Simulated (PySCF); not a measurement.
The 3-hydroxyphenyl radical (C6H5O, an isomer of phenoxyl), doublet, at a GFN2-xTB geometry.

The PySCF input:
```python
from pyscf import gto, scf, dft

mol = gto.Mole()
mol.atom = '''
    O    -2.267451    0.049008   -0.044075
    C    -0.908781    0.004792   -0.018629
    C    -0.287787   -1.249453   -0.087082
    C     1.070582   -1.276374   -0.060520
    C     1.886388   -0.185690    0.027263
    C     1.258750    1.055318    0.094719
    C    -0.121378    1.146733    0.071889
    H    -2.568753    0.963990    0.009024
    H    -0.899647   -2.134512   -0.157271
    H     2.961665   -0.263738    0.044608
    H     1.856819    1.952416    0.165402
    H    -0.597117    2.117824    0.124994
'''
mol.basis = 'pcseg-1'
mol.charge = 0
mol.spin = 1
mol.verbose = 4
mol.build()

mf = dft.UKS(mol)
mf.xc = 'camb3lyp'
mf = mf.density_fit(auxbasis='def2-universal-jkfit')
mf.kernel()
mf.analyze()
```

Q: What does this run give for the number of basis functions, <S^2>, nuclear repulsion energy, dipole moment, total energy, HOMO energy?

A: 
```
Property                         Result
-------------------------  ------------
number of basis functions           123
<S^2>                             0.758
nuclear repulsion energy    262.7197 Eh
dipole moment                    2.23 D
total energy               -306.5679 Eh
HOMO energy                    -7.96 eV
```

These values belong to the state on which the SCF converged, which isn't shown to be the lowest.

Q: Roughly what does it cost on one core?

A: around 30 core-seconds (rough).
